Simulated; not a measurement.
Input (PBE-QIDH/def2-TZVPD):

Input:
```yaml
crystal:
  periodic: [false, false, false]
  atoms:
    - {symbol: N, position_ang: [1.07238702, -0.44618538, -0.28071827]}
    - {symbol: Si, position_ang: [-0.43296683, 0.14426791, 0.08398509]}
    - {symbol: H, position_ang: [1.84356810, 0.03667354, 0.17499523]}
    - {symbol: H, position_ang: [-0.96645901, 0.12121007, 1.52536090]}
    - {symbol: H, position_ang: [-1.49683899, -0.64256067, -0.64344776]}
    - {symbol: H, position_ang: [-0.82544356, 1.58822401, -0.26767180]}
basis:
  gaussian:
    orbitals: def2-TZVPD
hamiltonian:
  xc: {name: PBE-QIDH}
total_charge: -1
magnetization: {spin_polarized: false}
correlation: {electrons: outside_noble_gas}
```

End of the output:

```
integrals: 0.07 GiB planned
808 factors; integrals over basis functions are off by at most 8.0e-4 eV
mean field: 0.36 GiB planned
mean field evaluation 1: about -9421.0997 eV, gradient 2.2e1 eV
mean field evaluation 2: about -9421.1041 eV, gradient 2.2e1 eV
mean field evaluation 4: about -9422.2546 eV, gradient 2.6e0 eV
mean field evaluation 8: about -9422.2757 eV, gradient 4.1e-2 eV
mean field evaluation 16: about -9422.2757 eV, gradient 4.5e-6 eV
mean field -9422.27570568 eV, -346.2622455360 hartree, gradient 4.5e-6 eV, S^2 0.000000; 0 other end points of the search recorded, 0 dependent functions left out
6 core orbitals not correlated
reference -9422.27571966 eV, -346.2622460497 hartree; 7, 7 occupied and 103, 103 virtual orbitals, 808 factors
second order -11.13610855 eV of doubles, -0.00000000 eV of singles
Total energy: -9425.98775584 eV, -346.3986608633 hartree
```
